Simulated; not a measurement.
A set of 12 reactions (redistribution), with CCSD(T)/CBS values in kJ/mol:

| reaction | ΔE |
| --- | --- |
| `CB(C)[SiH2]F` + `C#C[SiH](F)F` → `F[SiH2][SiH](F)F` + `C#CB(C)C` | -9.8 |
| `OB1OCS1` + `BC[SiH3]` → `B1OCS1` + `BC[SiH2]O` | 26.3 |
| `F[CH]([AlH2])[SiH3]` + `[CH3][Al]([F])[BH]O` → `[CH3][Al]([SiH3])[BH]O` + `F[CH](F)[AlH2]` | 244.3 |
| `C[SiH2][SnH2][CH3]` + `[BH2][AlH][O][SiH3]` → `C[SiH2][AlH][O][SiH3]` + `[BH2][SnH2][CH3]` | 8.1 |
| `[CH3][GeH2][AlH][C]#N` + `C[SiH](Cl)[GeH3]` → `[CH3][GeH2][AlH][Cl]` + `C[SiH]([GeH3])C#N` | -42.6 |
| `[SiH3]O[SiH3]` + `BC=C` → `C=C[SiH2]O[SiH3]` + BH₃ | 22.3 |
| `S[SiH2][TeH]` + `CO[SiH](O)[SiH3]` → `O[SiH]([SiH3])[TeH]` + `CO[SiH2]S` | 3.8 |
| `B[SiH](N)[SiH2]F` + `CC[SiH2]S` → `N[SiH2][SiH2]F` + `BC(C)[SiH2]S` | -32.6 |
| `C[O][SnH2][S]C` + `[OH][Ge][Cl]` → `C[O][SnH2][OH]` + `C[S][Ge][Cl]` | 32.4 |
| `FBO[SiH3]` + `[CH3][InH][C]#N` → `N#CBF` + `[CH3][InH][O][SiH3]` | 96.8 |
| `[CH3][Al]([NH2])[SH]` + `F[SiH2][SiH](Cl)Cl` → `[CH3][Al]([NH2])[SiH2]F` + `S[SiH](Cl)Cl` | 51.5 |
| `[CH3][GeH2][AlH][C]#N` + `BOC` → `B[O][GeH2][CH3]` + `[CH3][AlH][C]#N` | -102.1 |

Computed with an electronic-structure code on PBE0-D4/def2-TZVP structures; ΔE is electronic, products minus reactants. CBS: MP2 limit from def2 TZ/QZ plus the TZ coupled-cluster correction, frozen cores. This one scheme is used for every species. DFT in def2-TZVPP. B3LYP here is the variant with VWN-RPA as its local correlation; programs differ in this. Elements past krypton have def2 core potentials. For Ge, In, Sn, Te outer-core shells are correlated without core-valence functions, which leaves a few kJ/mol of doubt a bond. Scalar relativity is left out up to krypton. Each species was taken in one conformer, which may not be the lowest. Close contacts that the SMILES don't draw, and that count in the energies: Al···F 1.96 Å in `F[CH](F)[AlH2]`.

Question: Give the mean, mean absolute and largest difference (level minus CCSD(T)/CBS, kJ/mol) for: PBE-D4, r2SCAN-D4, ωB97X-V, B2PLYP, PBE, r2SCAN, PBE0, B3LYP, HF/def2-TZVPP, CCSD/def2-TZVPP, HF/def2-QZVPP, HF/CBS(def2), MP2/CBS(def2), CCSD/CBS(def2). (Estimate.)

Answer: The calculation gave: 
```csv
level,mean,mean absolute,largest
PBE-D4,-2.1,8.4,-30.0
r2SCAN-D4,-1.3,3.9,-17.7
ωB97X-V,0.6,3.3,-10.7
B2PLYP,0.8,1.9,6.6
PBE,-1.3,9.0,-30.4
r2SCAN,-1.0,4.0,-17.6
PBE0,0.8,6.6,-17.8
B3LYP,1.6,4.3,10.8
HF/def2-TZVPP,5.6,7.0,21.9
CCSD/def2-TZVPP,1.8,2.5,9.8
HF/def2-QZVPP,5.4,7.0,20.9
HF/CBS(def2),5.4,7.0,20.8
MP2/CBS(def2),-0.1,4.0,17.9
CCSD/CBS(def2),1.4,1.4,6.3
```

The largest T1 diagnostic in the set is 0.015, for `B1OCS1` (customary mark 0.02).

CCSD(T)/CBS is a level of theory with its own doubt, and the functionals carry their triple-zeta basis error, so these figures describe this set and don't rank the functionals.

Wall times of runs on species here (4 to 14 atoms): PBE-D4/def2-TZVPP single point (47 runs), 0.65 to 5.5 s each on 2 to 4 threads, plus one NVIDIA H100 GPU for 2 of the runs; wB97X-V/def2-TZVPP single point (47 runs), 1.3 to 13 s each on 2 to 4 threads, plus one NVIDIA H100 GPU for 2 of the runs; MP2/def2-QZVPP single point (40 runs), 3.7 to 54 s each on 2 to 4 threads, plus one NVIDIA H100 GPU for 4 of the runs; PBE0-D4/def2-TZVP vibrational analysis (39 runs), 3.5 s to 5.5 min each on 2 to 4 threads, plus one NVIDIA H100 GPU for 2 of the runs. They ran on various AMD EPYC, Arm Neoverse and Intel Xeon processors (where recorded). Some hosts and some GPUs were shared with other jobs. The program was a development build.
